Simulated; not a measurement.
Isomers of C3H8SSi, relaxed with PBE0-D4/def2-TZVP; electronic energies, one conformer each and not always the lowest. Functionals use def2-TZVPP; CBS adds triple-zeta CCSD(T) − MP2 to the MP2 limit of def2-TZVPP and def2-QZVPP.

Task: Order them by energy at frozen-core CCSD(T)/CBS, lowest first. (An estimate is asked.)
A. `CC1C[SiH2]S1`
B. `C1CSC[SiH2]1`
C. `C=C(C)S[SiH3]`
D. `C=C([SiH3])SC`
E. `CS[SiH]1CC1`

Result: A (0.0 kcal/mol), B (5.2 kcal/mol), C (13.6 kcal/mol), E (18.2 kcal/mol), D (30.5 kcal/mol).

Task: How do HF/CBS(def2), B3LYP-D4, B2PLYP, B3LYP place them (kcal/mol, against `CC1C[SiH2]S1`)? (Estimate.)

Result: the program gave:
| isomer | HF/CBS(def2) | B3LYP-D4 | B2PLYP | B3LYP |
| --- | --- | --- | --- | --- |
| `CS[SiH]1CC1` | 19.2 | 16.4 | 16.6 | 15.1 |
| `C=C(C)S[SiH3]` | 9.1 | 10.3 | 11.8 | 10.1 |
| `C1CSC[SiH2]1` | 5.7 | 4.6 | 5.2 | 5.1 |
| `C=C([SiH3])SC` | 27.1 | 26.4 | 28.3 | 26.3 |

B3LYP here is the variant with VWN-RPA as its local correlation; programs differ in this.

Wall-clock times of runs on species here (13 atoms): PBE0-D4/def2-TZVPP single point (5 runs), 3 to 5.5 s each; PBE0-D4/def2-TZVP vibrational analysis (2 runs), 3.4 to 4.2 min each. They ran on 4 threads of Arm Neoverse V1 or Arm Neoverse V2. The hosts were shared with other jobs. The program was a development build.
